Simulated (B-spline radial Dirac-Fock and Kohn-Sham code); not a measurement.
# Scattering functions of At²⁷⁺

System: the At²⁷⁺ ion in the configuration 1s2 2s2 2p6 3s2 3p6 3d10 4s2 4p6 4d10 4f12.

Input of the calculation (task.json; shells as n, l, electrons):

```json
{"items": [{
  "Z": 85,
  "q": 27,
  "cfg": [[1, 0, 2], [2, 0, 2], [2, 1, 6], [3, 0, 2], [3, 1, 6], [3, 2, 10], [4, 0, 2], [4, 1, 6], [4, 2, 10], [4, 3, 12]],
  "A": 210,
  "rrms": 5.5391,
  "do": ["scatter"],
  "s": [0.0, 0.05, 0.1, 0.15, 0.2, 0.25, 0.3, 0.35, 0.4, 0.45, 0.5, 0.6, 0.7, 0.8, 0.9, 1.0, 1.1, 1.2, 1.4, 1.6, 1.8, 2.0, 2.5, 3.0, 3.5, 4.0, 5.0, 6.0],
  "pz": [0, 0.1, 0.14, 0.2, 0.28, 0.4, 0.56, 0.79, 1.1, 1.6, 2.2, 3.1, 4.4, 6.2, 8.7, 12.0, 17.0, 24.0, 34.0, 49.0, 68.0],
  "hv_scatter": [1000, 2000, 8047.8, 17479.3, 20000, 50000, 100000, 200000]
}]}
```

Launch: `python xray_run.py task.json out`

The computed values come from a radial finite-basis atomic code: relativistic Hartree-Fock (Dirac-Fock) wave functions, averaged over the configuration. f₀ is the Fourier transform of the spherical electron density, S the Waller-Hartree incoherent function, and s = sin θ/λ.

| s (Å⁻¹) | f₀ | S |
| --- | --- | --- |
| 0 | 58.000 | 0.000 |
| 0.05 | 57.896 | 0.075 |
| 0.1 | 57.585 | 0.299 |
| 0.15 | 57.073 | 0.666 |
| 0.2 | 56.367 | 1.168 |
| 0.25 | 55.478 | 1.794 |
| 0.3 | 54.422 | 2.529 |
| 0.35 | 53.212 | 3.359 |
| 0.4 | 51.868 | 4.269 |
| 0.45 | 50.408 | 5.242 |
| 0.5 | 48.853 | 6.263 |
| 0.6 | 45.534 | 8.393 |
| 0.7 | 42.071 | 10.561 |
| 0.8 | 38.608 | 12.696 |
| 0.9 | 35.264 | 14.754 |
| 1 | 32.134 | 16.712 |
| 1.1 | 29.278 | 18.566 |
| 1.2 | 26.732 | 20.319 |
| 1.4 | 22.592 | 23.559 |
| 1.6 | 19.594 | 26.509 |
| 1.8 | 17.472 | 29.214 |
| 2 | 15.937 | 31.687 |
| 2.5 | 13.263 | 36.833 |
| 3 | 11.038 | 40.616 |
| 3.5 | 9.036 | 43.408 |
| 4 | 7.438 | 45.561 |
| 5 | 5.538 | 48.718 |
| 6 | 4.638 | 50.916 |

f₀ starts at the number of electrons, 58, and has fallen to half at s ≈ 1.11 Å⁻¹. The sum of ⟨r²⟩ over the electrons is 5.662 bohr².
